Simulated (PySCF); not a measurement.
Input for PySCF:
```python
from pyscf import gto, scf, dft

mol = gto.M(
    atom='''
C     1.990232    0.404673    0.012285
O     1.123079   -0.622638   -0.398457
C    -0.167688   -0.238057   -0.674889
C    -1.053511   -0.054876    0.661831
O    -2.241623    0.370929    0.357930
H     2.004153    1.227319   -0.710778
H     1.693747    0.801510    0.991523
H     2.981302   -0.037507    0.091200
H    -0.641156   -1.045567   -1.234945
H    -0.231553    0.705857   -1.227818
H    -1.015250   -1.018851    1.206866
H    -0.457099    0.710468    1.212802
''',
    basis='def2-svp',
    charge=0,
    spin=1,
    verbose=4,
)

mf = dft.UKS(mol)
mf.xc = 'b3lyp5'
mf.grids.atom_grid = (99, 590)
mf.grids.prune = None
mf.kernel()
```

### Question
What does this run give for the Mulliken (on the basis functions themselves) charges in atom order, <S^2>, HOMO energy, nuclear repulsion energy?

### Answer

* **Mulliken (on the basis functions themselves) charges in atom order**: C1 0.19, O2 -0.35, C3 0.16, C4 0.15, O5 -0.25, H6 0.01, H7 0.01, H8 0.03, H9 0.03, H10 0.01, H11 -0.01, H12 0.00
* **<S^2>**: 0.755
* **HOMO energy**: -6.61 eV
* **nuclear repulsion energy**: 182.7122 Eh

These values belong to the state on which the SCF converged, which isn't shown to be the lowest.

### Question
Roughly what does it cost on one core?

### Answer
very roughly 90 core-seconds.
